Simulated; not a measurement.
`N#[C][SnH]([Cl])[Cl]` + Cl• → `N#[C][Sn]([Cl])[Cl]`• + HCl  (hydrogen abstraction from the Sn–H bond)

Computed with an electronic-structure code on PBE0-D4/def2-TZVP structures; ΔE is electronic, products minus reactants. CCSD(T)/CBS adds triple-zeta CCSD(T) − MP2 to the extrapolated MP2 energy (def2 sets, frozen cores). This one scheme is used for every species, atoms too. DFT in def2-TZVPP. Open shells (•) are unrestricted, without spin–orbit coupling. Spin–orbit coupling would lower the free atoms: a little for Cl. Elements past krypton have def2 core potentials. For Sn outer-core shells are correlated without core-valence functions, so the limit isn't a true one: a few kJ/mol of doubt a bond, and 10 to 20 or more in all where bonds break to atoms.

```csv
level,ΔE (kcal/mol)
PBE-D4,-37.5
SCS-MP2/def2-TZVPP,-27.7
```

**Question.** What does CCSD(T)/CBS give? (Estimate.)

**Answer.** Computed: -29.1 kcal/mol. The listed levels differ from it by -8.4, 1.4 kcal/mol.

**Question.** What do rigid-rotor, harmonic-oscillator terms from PBE0-D4/def2-TZVP frequencies (298.15 K, 1 bar) make of the CCSD(T)/CBS value? (An estimate is asked.)

**Answer.** Computed: ΔZPE = -0.4 kcal/mol, ΔH = -29.1 kcal/mol, ΔS = 24 J/(mol·K), ΔG = -30.8 kcal/mol. Open shells count their whole term as degenerate.

Largest T1 diagnostic among the species: 0.016.

From r2SCAN to r2SCAN0 (25 % exact exchange), in def2-TZVPP and without D4, ΔE moves by +3.2 kcal/mol. At CCSD(T), def2-SVP lies +4.5 kcal/mol from the extrapolated value and def2-TZVPP +1.2 kcal/mol. In def2-TZVPP, CCSD(T) changes the Hartree–Fock value by −9.8 kcal/mol (the triples alone add −1.4 kcal/mol) and MP2 changes it by −12.3 kcal/mol.

CCSD(T)/CBS has its own doubt, a few kJ/mol and more with outer-core shells, so smaller differences from it don't rank the levels.

Wall-clock times of runs on species here (2 to 6 atoms): PBE-D4/def2-TZVPP single point (3 runs), 0.25 to 16 s each; PBE0-D4/def2-TZVPP single point (3 runs), 0.2 to 27 s each; CCSD(T)/def2-SVP single point (3 runs), 0.1 to 59 s each; PBE0-D4/def2-TZVP relaxation (3 runs), 0.65 s to 2.9 min each; PBE0-D4/def2-TZVP vibrational analysis (3 runs), 1.5 s to 8.2 min each; CCSD(T)/def2-TZVPP single point (3 runs), 0.25 s to 25 min each. They ran on 2 to 4 threads of Arm Neoverse V1 (where recorded). Some hosts were shared, so the times are rough. The program was a development build.
